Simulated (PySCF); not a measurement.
Series: (BN)n clusters. All species are isolated molecules in the gas phase. Each species was relaxed from one start; no search for lower structures was made at this level. Multiplicities of some members were assumed. All members: neutral, multiplicity 1. Level: ωB97X-D3(BJ)/def2-SVP // PBE0-D3(BJ)/def2-SVP (PySCF). Delta-SCF ions had no search for a lower state.  A name that tells of a start says where the relaxation began, not where it ended. The ionisation energy is E(N − 1 electrons) − E(N electrons) at the parent's geometry.

```csv
species,n (atoms other than H),n^(−1/2),vertical ionisation energy (Delta-SCF) (eV)
B12N12 cluster started as a cage of squares and hexagons,24,0.2041,10.44
B9N9 cluster started as three stacked hexagons,18,0.2357,10.79
B6N6 cluster started as a hexagonal prism,12,0.2887,10.80
B4N4 cluster started as a cube,8,0.3536,withheld
B3N3 cluster started as a six-membered ring,6,0.4082,11.35
```

### Question
Fit vertical ionisation energy (Delta-SCF) = a + b·x to the 4 complete rows by least squares, with x = n^(−1/2). Give a, b and the rms residual, and predict the withheld value.

### Answer
Means of the 4 rows: x̄ = 0.28417, ȳ = 10.845 eV. Σ(x − x̄)² = 0.024165 and Σ(x − x̄)(y − ȳ) = 0.097526, so b = 4.036 and a = ȳ − b·x̄ = 9.698 eV. The rms residual is 0.087 eV. At x = 0.3536 the line gives 11.13 eV. The run for B4N4 cluster started as a cube gave 11.58 eV, so the line is off by 0.45 eV, more than twice the rms residual.

Codes: PySCF.
